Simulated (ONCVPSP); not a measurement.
## Building the ONCV potential for antimony (Sb) (LDA (Perdew-Wang 92), scalar-relativistic).

The input file (ONCVPSP 4.0.1):

```
# ATOM AND REFERENCE CONFIGURATION
# atsym  z   nc   nv     iexc    psfile
  Sb 51.00    9    2  -001012      upf
#
#   n    l    f
    1    0    2.00
    2    0    2.00
    2    1    6.00
    3    0    2.00
    3    1    6.00
    3    2   10.00
    4    0    2.00
    4    1    6.00
    4    2   10.00
    5    0    2.00
    5    1    3.00
#
# PSEUDOPOTENTIAL AND OPTIMIZATION
# lmax
    2
#
#   l,   rc,      ep,       ncon, nbas, qcut
    0    1.80    0.00    4    8    2.90
    1    2.40    0.00    4    7    3.70
    2    1.95    0.42    4    9    5.60
#
# LOCAL POTENTIAL
# lloc, lpopt,  rc(5),   dvloc0
    4    3    1.65    0.00
#
# VANDERBILT-KLEINMAN-BYLANDER PROJECTORs
# l, nproj, debl
    0    1    2.00
    1    3    0.90
    2    2    2.80
#
# MODEL CORE CHARGE
# icmod, fcfact, rcfact
    2    0.30    0.65
#
# LOG DERIVATIVE ANALYSIS
# epsh1, epsh2, depsh
   -2.00    5.00    0.02
#
# OUTPUT GRID
# rlmax, drl
    6.00    0.01
#
# TEST CONFIGURATIONS
# ncnf
    4
# nvcnf
#   n    l    f
    2
    5    0    2.00
    5    1    2.00
#
    2
    5    0    2.00
    5    1    1.00
#
    2
    5    0    2.00
    5    1    0.00
#
    2
    5    0    1.00
    5    1    3.00
#
```

Command:

```bash
oncvpsp.x < Sb.dat > Sb.out
```

Resulting log (shortened: citation, most of the input echo, consistency checks and plot data are left out):

```
ONCVPSP  (Optimized Norm-Conservinng Vanderbilt PSeudopotential)
scalar-relativistic version 4.0.1

#   n    l    f        energy (Ha)
    1    0    2.00    -1.1124318E+03
    2    0    2.00    -1.6931371E+02
    2    1    6.00    -1.5209100E+02
    3    0    2.00    -3.3174951E+01
    3    1    6.00    -2.7560328E+01
    3    2   10.00    -1.8966996E+01
    4    0    2.00    -5.4571086E+00
    4    1    6.00    -3.7339552E+00
    4    2   10.00    -1.2332450E+00
    5    0    2.00    -4.8087633E-01
    5    1    3.00    -1.8347678E-01

Reference configufation results
  iterations    25
  all-electron total energy (Ha)   -6.47596762D+03

Begin loop to  construct optimized pseudo wave functions
and semi-local pseudopoentials for all angular momenta

Calculating optimized projector #   1

 for l=   0

    Fraction of norm inside rc  0.320396
    Optimizing pswf for qcut=   2.89 a_B^-1,  ecut=   4.19 Ha
    Residual kinetic energy error=  1.53D-02 Ha

    Energy error per electron        Cutoff
         Ha          eV             Ha
         0.01000     0.27211        4.74
         0.00100     0.02721       23.34
         0.00010     0.00272       48.04
         0.00001     0.00027       55.38

   Wellstate for l =  1  n =  6
     eigenvalue =   0.7165
     asymptotic potential =   1.2165
     half-point radius =  4.3428

   Wellstate for l =  1  n =  7
     eigenvalue =   1.6165
     asymptotic potential =   2.1165
     half-point radius =  4.7920

Calculating optimized projector #   1

 for l=   1

    Fraction of norm inside rc  0.376461
    Optimizing pswf for qcut=   3.70 a_B^-1,  ecut=   6.85 Ha
    Residual kinetic energy error=  3.26D-04 Ha

    Energy error per electron        Cutoff
         Ha          eV             Ha
         0.01000     0.27211        1.75
         0.00100     0.02721        5.64
         0.00010     0.00272       12.50
         0.00001     0.00027       24.03

Calculating optimized projector #   2

 for l=   1

    Fraction of norm inside rc  0.245882
    Optimizing pswf for qcut=   3.70 a_B^-1,  ecut=   6.85 Ha
    Residual kinetic energy error=  8.69D-04 Ha

    Energy error per electron        Cutoff
         Ha          eV             Ha
         0.01000     0.27211        4.21
         0.00100     0.02721        6.76
         0.00010     0.00272       13.65
         0.00001     0.00027       28.95

Calculating optimized projector #   3

 for l=   1

    Fraction of norm inside rc  0.134898
    Optimizing pswf for qcut=   3.70 a_B^-1,  ecut=   6.85 Ha
    Residual kinetic energy error=  2.26D-03 Ha

    Energy error per electron        Cutoff
         Ha          eV             Ha
         0.01000     0.27211        5.27
         0.00100     0.02721       10.30
         0.00010     0.00272       34.59
         0.00001     0.00027       44.10

   Wellstate for l =  2  n =  5
     eigenvalue =   0.4200
     asymptotic potential =   0.9200
     half-point radius =  3.7596

   Wellstate for l =  2  n =  7
     eigenvalue =   3.2200
     asymptotic potential =   3.7200
     half-point radius =  3.8494

Calculating optimized projector #   1

 for l=   2

    Fraction of norm inside rc  0.120246
    Optimizing pswf for qcut=   5.59 a_B^-1,  ecut=  15.63 Ha
    Residual kinetic energy error=  2.70D-03 Ha

    Energy error per electron        Cutoff
         Ha          eV             Ha
         0.01000     0.27211       12.99
         0.00100     0.02721       35.20
         0.00010     0.00272       79.80
         0.00001     0.00027      106.24

Calculating optimized projector #   2

 for l=   2

    Fraction of norm inside rc  0.148465
    Optimizing pswf for qcut=   5.59 a_B^-1,  ecut=  15.63 Ha
    Residual kinetic energy error=  4.07D-02 Ha

    Energy error per electron        Cutoff
         Ha          eV             Ha
         0.01000     0.27211       29.65
         0.00100     0.02721       96.33
         0.00010     0.00272      110.98
         0.00001     0.00027      159.18

Construct Vanderbilt / Kleinmman-Bylander projectors

B matrix Hermiticity error, ll=   1
   1   2    5.3519E-05
   1   3   -9.4467E-05
   2   3    5.4091E-05

  Orthonormal projector coefficients  1.3240E+01  3.2492E+00  4.9261E-01

B matrix Hermiticity error, ll=   2
   1   2   -1.6706E-04

  Orthonormal projector coefficients -7.5084E+00  2.1233E+00

Model core correction analysis
  based on d2Exc/dn_idn_j

d2excae - all-electron derivatives

   -2.240231D-02   -1.840930D-02
   -1.840899D-02   -2.009312D-02

d2excps - pseudofunction derivatives with no core correction

   -3.539928D-02   -2.484805D-02
   -2.485050D-02   -2.350444D-02

rms 2nd derivative error    8.116475E-03

amplitude prefactor, scale prefactor
    9.3522    1.1831

d2excps - pseudofunction derivatives with core correction

   -2.462123D-02   -1.956343D-02
   -1.956319D-02   -2.072824D-02

rms 2nd derivative error    1.413430E-03

Pseudoatom total energy   -5.551019

Diagnostic tests using Vanderbilt-Kleinman-Bylander pseudopotentials
  1 or more projectors used as specified by nproj input data

   l    rcore       rmatch      e in        delta e   norm test  slope test

   0   1.8092840   1.8642178  -0.4808763  -0.0000021   1.0000005   0.9998646

   1   2.4110700   2.4842753  -0.1834768  -0.0000004   1.0000278   1.0000439
   1   2.4110700   2.4842753   0.7165232   0.0000004   1.0001339   1.0001339
   1   2.4110700   2.4842753   1.6165232   0.0000064   1.0001939   1.0001939

   2   1.9556021   2.0149784   0.4200000   0.0000130   1.0005813   1.0005813
run_diag: lschvkbbe ERROR   2   3   2  60  3.22000001E+00  2.84800001E+00
   2   1.9556021   2.0149784   3.2200000  -0.3720000   0.5987977   1.0439035

 Testing for bound ghosts
   n   l    E NL Schr. Eq   E Basis Diag.   E Cutoff

   1   0       -0.480878       -0.476807     56.92

   2   1       -0.183477       -0.180423     51.81

       2                       -0.479169    114.83  WARNING - GHOST(-)

 Testing for highly-localized positive-energy ghosts
       l    <radius>/rc     E Basis Diag.   E Cutoff

       0        0.408334       -0.006111     56.92  WARNING - GHOST(+)

       1        0.781555        4.776400     51.81  WARNING - GHOST(+)

       1        0.896049       25.806731     51.81  WARNING - GHOST(+)

Test configuration 0

   n   l     f        eae           eps        diff
   1   0  2.0000-1112.43179890
   2   0  2.0000 -169.31370645
   2   1  6.0000 -152.09100137
   3   0  2.0000  -33.17495119
   3   1  6.0000  -27.56032824
   3   2 10.0000  -18.96699558
   4   0  2.0000   -5.45710855
   4   1  6.0000   -3.73395521
   4   2 10.0000   -1.23324501
   5   0  2.0000   -0.48087633   -0.48087842   -2.09D-06
   5   1  3.0000   -0.18347678   -0.18347716   -3.79D-07

    Total energies and differences
      AE_ref= -6.47596762D+03  AE_tst= -6.47596762D+03  dif=  0.00D+00
      PS_ref= -5.55101859D+00  PS_tst= -5.55101859D+00  dif= -2.66D-15
      PSP excitation error=  2.66D-15

Test configuration 1

   n   l     f        eae           eps        diff
   1   0  2.0000-1112.75006273
   2   0  2.0000 -169.63032080
   2   1  6.0000 -152.40782430
   3   0  2.0000  -33.49107199
   3   1  6.0000  -27.87646736
   3   2 10.0000  -19.28309471
   4   0  2.0000   -5.77227502
   4   1  6.0000   -4.04897430
   4   2 10.0000   -1.54711822
   5   0  2.0000   -0.77002184   -0.77021325   -1.91D-04
   5   1  2.0000   -0.44936726   -0.44937149   -4.23D-06

    Total energies and differences
      AE_ref= -6.47596762D+03  AE_tst= -6.47565470D+03  dif=  3.13D-01
      PS_ref= -5.55101859D+00  PS_tst= -5.23803487D+00  dif=  3.13D-01
      PSP excitation error= -7.31D-05

Test configuration 2

   n   l     f        eae           eps        diff
   1   0  2.0000-1113.12290491
   2   0  2.0000 -169.99993192
   2   1  6.0000 -152.77782664
   3   0  2.0000  -33.85961263
   3   1  6.0000  -28.24504062
   3   2 10.0000  -19.65160944
   4   0  2.0000   -6.13853190
   4   1  6.0000   -4.41485119
   4   2 10.0000   -1.91065275
   5   0  2.0000   -1.09574510   -1.09647853   -7.33D-04
   5   1  1.0000   -0.74994719   -0.75001462   -6.74D-05

    Total energies and differences
      AE_ref= -6.47596762D+03  AE_tst= -6.47505763D+03  dif=  9.10D-01
      PS_ref= -5.55101859D+00  PS_tst= -4.64076621D+00  dif=  9.10D-01
      PSP excitation error= -2.63D-04

Test configuration 3

   n   l     f        eae           eps        diff
   1   0  2.0000-1113.54072739
   2   0  2.0000 -170.41273884
   2   1  6.0000 -153.19123021
   3   0  2.0000  -34.27065028
   3   1  6.0000  -28.65612703
   3   2 10.0000  -20.06262351
   4   0  2.0000   -6.54566880
   4   1  6.0000   -4.82131458
   4   2 10.0000   -2.31340346
   5   0  2.0000   -1.44775039   -1.44917062   -1.42D-03

    Total energies and differences
      AE_ref= -6.47596762D+03  AE_tst= -6.47414698D+03  dif=  1.82D+00
      PS_ref= -5.55101859D+00  PS_tst= -3.72992902D+00  dif=  1.82D+00
      PSP excitation error= -4.58D-04

Test configuration 4

   n   l     f        eae           eps        diff
   1   0  2.0000-1112.80459437
   2   0  2.0000 -169.68405682
   2   1  6.0000 -152.46136634
   3   0  2.0000  -33.54556599
   3   1  6.0000  -27.93091230
   3   2 10.0000  -19.33745689
   4   0  2.0000   -5.82617708
   4   1  6.0000   -4.10251012
   4   2 10.0000   -1.59850626
   5   0  1.0000   -0.80056164   -0.80182188   -1.26D-03
   5   1  3.0000   -0.47290547   -0.47333902   -4.34D-04

    Total energies and differences
      AE_ref= -6.47596762D+03  AE_tst= -6.47533054D+03  dif=  6.37D-01
      PS_ref= -5.55101859D+00  PS_tst= -4.91338358D+00  dif=  6.38D-01
      PSP excitation error= -5.61D-04
```

Note: ghosts flagged at negative energy: d at -13.0 eV, s at -0.17 eV; GHOST(+) flagged for p at 130.0 eV. A true bound ghost makes a file unfit for plane-wave use.

The run took about 4.3 s on one core of a shared server CPU.
